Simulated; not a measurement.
Q: Cm XI, configuration [Hg] 5f4 6p2. Calculated with a radial shooting solver on a logarithmic mesh with Libxc functionals: scalar-relativistic Kohn-Sham, PBE, spin-unpolarised, spherical densities, point nucleus. Some entries of the table are withheld. Estimate them.

orbital,occ.,eigenvalue (hartree),r(max) (bohr),<r^2> (bohr^2)
1s,2,-4745.795,0.007486,0.0002308
2s,2,-906.7358,0.04511,(1)
2p,6,-741.5264,0.03909,0.003149
3s,2,-236.3593,0.1281,0.02199
3p,6,-191.0065,0.1321,0.02404
3d,10,-154.4722,0.1082,0.02010
4s,2,-65.95748,(2),0.1005
4p,6,-51.17784,0.3065,0.1189
4d,10,-37.27938,0.3091,0.1289
4f,14,-22.88020,0.2661,0.1246
5s,2,-19.26912,0.5839,0.4166
5p,6,-14.57247,0.6506,0.5296
5d,10,-9.85974,0.7262,0.7019
6s,2,-7.01051,1.180,1.686
6p,2,-5.60842,1.358,2.240
5f,4,-5.40059,0.8690,1.167
6d,0,-4.14702,1.629,3.249
7s,0,-3.59819,2.218,5.401

A: 
(1) 2s <r^2> (bohr^2): 0.003430
(2) 4s r(max) (bohr): 0.2846

The run behind this took 0.23 s of wall time on one thread (processor not recorded).
